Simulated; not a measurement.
Harmonic frequencies (cm⁻¹) at PBE0-D4/def2-TZVP from the program: 50, 72, 194, 240, 339, 368, 504, 643, 727, 797, 811, 871, 923, 947, 1930, 2164, 2209, 3925.

Each molecule was computed in one conformer, which needn't be the lowest.

Question: Which molecule is it?
A. `[AlH2][B]1[SiH2][Se]1`
B. `O[SiH2][AlH][F]`
C. `[F][AlH][O][SiH3]`
D. `[OH][Al]([F])[SiH3]`

Answer: B.

Wall times of runs on species here: PBE0-D4/def2-TZVP vibrational analysis (4 runs), 61 s to 2.9 min each. They ran on 2 threads of various AMD EPYC, Arm Neoverse and Intel Xeon processors. Shared hosts; development build.
